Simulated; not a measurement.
Si4+, 10 electrons, occupied as [Ne].

Method: non-relativistic Kohn-Sham, r2SCAN, spin-polarised, spherical densities, point nucleus; meta-GGA in the generalised Kohn-Sham scheme; computed with a radial shooting solver on a logarithmic mesh with Libxc functionals.

Energy parts (eV):
| part | energy |
|---|---|
| total | -7770.942 |
| kinetic | 7761.649 |
| electron-nucleus | -17976.525 |
| Hartree | 2977.126 |
| exchange-correlation | -533.192 |

Orbitals (lengths in bohr, moments of r in powers of bohr; r(90%) holds 90 % of the orbital's charge):
| orbital | occ. | eigenvalue (eV) | <1/r> | <r^4> | <r^2> | r(90%) |
|---|---|---|---|---|---|---|
| 1s | 2 | -1847.260 | 13.57 | 0.0007291 | 0.01677 | 0.199 |
| 2s | 2 | -195.5203 | 2.590 | 0.2621 | 0.3794 | 0.887 |
| 2p | 6 | -150.4250 | 2.477 | 0.2682 | 0.3525 | 0.887 |

The highest occupied level is 2p at -150.43 eV. The electron density at the nucleus is 1760 e/bohr^3. Virial ratio -V/T = 2.00120. Summed over all electrons, <r^2> = 2.908 bohr^2, which gives a Langevin (diamagnetic) susceptibility term of -2.3 x 10^-6 cm^3/mol.

Run time: the calculation behind this took 0.09 s (wall time) on one thread (processor not recorded).
